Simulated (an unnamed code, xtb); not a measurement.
**Cl2GaHNSi: which of two structures lies lower**

Structure X: `Cl[Si](Cl)[NH][Ga]`, a doublet. Structure Y: a doublet given by its coordinates. Both are isolated molecules in the gas phase, relaxed with PBE0-D3(BJ)/def2-SVP; the shapes shown needn't be the lowest conformers.

X (Å):

```xyz
6

Cl   -2.5996   -1.5319    1.8759
Cl   -0.1003    0.7195    2.2805
Ga   -1.4868    2.7325    0.3807
N    -1.8517    0.8765   -0.0898
Si   -1.1946   -0.3864    0.8437
H    -2.4672    0.6347   -0.8659
```

Y (Å):

```xyz
6

Cl   -0.7204    1.5341    0.8486
Cl   -0.3140    0.5048   -2.8112
Ga    0.8807    0.6710   -0.9867
N     0.6791   -0.8419    0.2034
Si   -0.3383   -0.5716    1.5244
H     1.1350   -1.7385    0.0432
```

Close contacts (Å): Cl1–Ga3 2.58, Cl1–Si5 2.24, Cl2–Ga3 2.19, Ga3–N4 1.94, N4–Si5 1.69, N4–H6 1.02.

Energies in hartree; the thermal terms are from PBE0-D3(BJ)/def2-SVP harmonic frequencies (ideal gas, rigid rotor, one conformer each, 298.15 K, 1 atm) and include the zero-point energy:

|  | X | Y |
| --- | --- | --- |
| E, CCSD(T)/def2-SVP | −3186.408992 | −3186.408915 |
| E, MP2/def2-SVP | −3186.356572 | −3186.355866 |
| E, MP2/def2-TZVPP | −3187.281454 | −3187.273835 |
| zero-point energy | 0.018808 | 0.018655 |
| H(298 K) − E | 0.026782 | 0.026757 |
| G(298 K) − E | −0.015990 | −0.015918 |

Q: Correct the CCSD(T) difference for the basis set by the MP2 change, then work out ΔE, ΔE₀, ΔH and ΔG for X → Y in kcal/mol (1 Eh = 627.51 kcal/mol) and the equilibrium ratio [Y]/[X].

A: 1. Differences Y − X: CCSD(T) +0.000077, MP2 in the small set +0.000706, MP2 in the large set +0.007619 Eh.
2. ΔE = +0.000077 + (+0.007619 − (+0.000706)) = +0.006990 Eh = +4.39 kcal/mol.
3. ΔE₀ = ΔE + ΔZPE = +0.006990 + (−0.000153) Eh = +4.29 kcal/mol.
4. ΔH = ΔE + (−0.000025) Eh = +4.37 kcal/mol.
5. ΔG = ΔE + (+0.000072) Eh = +4.43 kcal/mol, so ΔS = (ΔH − ΔG)/T = −0.9 J/(mol K).
6. kT = 0.9442 mEh, so K = [Y]/[X] = exp(−ΔG/kT) = exp(−7.48) ≈ 5.6 × 10^−4.

The sums favour X, but ΔE leans on the basis-set step (CCSD(T) alone has the other sign or is under 1 kcal/mol), so the order isn't settled. An error of 1 kcal/mol in ΔG would change K by a factor of 5.4. The basis-set step is large, which makes the value less sure. MP2/def2-SVP, CCSD(T)/def2-SVP found them nearly level. Mirror images and further conformers aren't counted.

Other levels gave ΔE = +5.6 (PBE0-D3(BJ)/def2-SVP); +3.0 (HF/def2-SVP); +0.4 (MP2/def2-SVP); 0.0 (CCSD(T)/def2-SVP) kcal/mol. Open shells are spin-unrestricted. The correlated steps freeze 25 core orbitals; the filled d shell of Ga is correlated, in a basis made for valence electrons. Programs: unnamed code.

Time and hardware: 12 timed runs behind this (inputs of 6 atoms) needed 0.34 to 66 s of wall time each (median 16 s), on 2 threads of Intel Xeon 6975P-C (Granite Rapids). The hosts were shared with other jobs. The unnamed code was a development build.
